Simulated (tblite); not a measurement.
Compound: C₈H₁₁ (doublet state).
Cartesian coordinates in Å at the GFN2-xTB level; atoms count from 1:
```xyz
19
C8H11 angstrom
C      0.894   -1.333   -0.466
C      0.327   -0.058    0.014
C      1.339    1.025    0.256
C      2.535    1.086   -0.297
C     -0.382   -0.468    1.299
C     -1.695   -0.533    1.143
C     -2.124   -0.146   -0.239
C     -0.850    0.450   -0.857
H      0.281   -2.011   -1.028
H      1.802   -1.709   -0.036
H      1.004    1.806    0.928
H      2.882    0.327   -0.978
H      3.212    1.899   -0.097
H      0.183   -0.722    2.178
H     -2.406   -0.842    1.891
H     -2.951    0.566   -0.229
H     -2.462   -1.032   -0.784
H     -0.885    1.539   -0.805
H     -0.716    0.166   -1.899
```

Level: GFN2-xTB in tblite, geometry and Hessian alike; calculated harmonic values, unscaled, isolated species. This tight-binding method is rough: wavenumbers can miss measured ones by several per cent, in bad cases by 10 to 20. One conformer, not necessarily the lowest. Open shells enter through the occupations alone, without spin polarisation, and single modes of such species can be off by tens of per cent.

Harmonic wavenumbers (cm⁻¹): 65.3, 89.4, 168.8, 224.0, 265.5, 293.1, 356.1, 385.9, 451.6, 545.7, 610.8, 656.2, 719.7, 763.9, 800.9, 846.1, 859.8, 896.4, 900.5, 978.8, 991.4, 1023.0, 1035.1, 1046.5, 1062.1, 1098.0, 1113.2, 1172.3, 1189.7, 1248.9, 1254.9, 1288.1, 1297.2, 1315.6, 1393.8, 1405.7, 1470.8, 1489.9, 1655.8, 1708.0, 2938.0, 2978.5, 2988.3, 3016.6, 3047.2, 3100.1, 3101.1, 3125.0, 3127.3, 3128.5, 3168.8.

A = 4131, B = 1538, C = 1490 MHz; mass 107.086 u (most abundant isotopes); point group C1, symmetry number 1; spin multiplicity 2.

Problem. Zero-point energy?

Solution. ½Σν̃ = 34929 cm⁻¹ = 417.84 kJ/mol.

Problem. Entropy at 500 K, 1 bar (ideal gas, RRHO, classical rotation)?

Solution. Translation 177.89, rotation 123.27, vibration 171.35, spin (R ln 2) 5.76: S = 478.3 J/(mol K).

Problem. And Cp and H(500 K) − H(0)?

Solution. Cp = 229.03 J/(mol K), of which vibrations give 195.77 (their classical limit is 51 R = 424.0); H(500 K) − H(0) = 63.77 kJ/mol without the zero-point energy, 47.14 from vibrations.

Problem. Blend soft modes into free rotors: weight 1/[1 + (100 cm⁻¹/ν̃)⁴] for the oscillator and the rest for a rotor with moment μB/(μ + B), μ = h/(8π²ν), B = 10⁻⁴⁴ kg m². What vibrational entropy results?

Solution. 162.55 J/(mol K) in place of 171.35, which changes −T·S at 500 K by +4.40 kJ/mol.

Problem. What must be added to the electronic energy to get the Gibbs energy at 500 K and 1 bar?

Solution. ZPE + [H(500 K) − H(0)] − T·S = 417.84 + 63.77 − 239.13 = 242.48 kJ/mol.

Hindered rotation and anharmonicity are outside this model. Other conformers, if any are populated, would add a mixing term that is left out. The structure is chiral; the term R ln 2 for an equal mix with its mirror image is left out.

On Arm Neoverse V1, one thread, no GPU, shared host with 32 logical CPUs at a one-minute load of 49, this took 0.63 s wall. This covers the Hessian and the dipole derivatives.
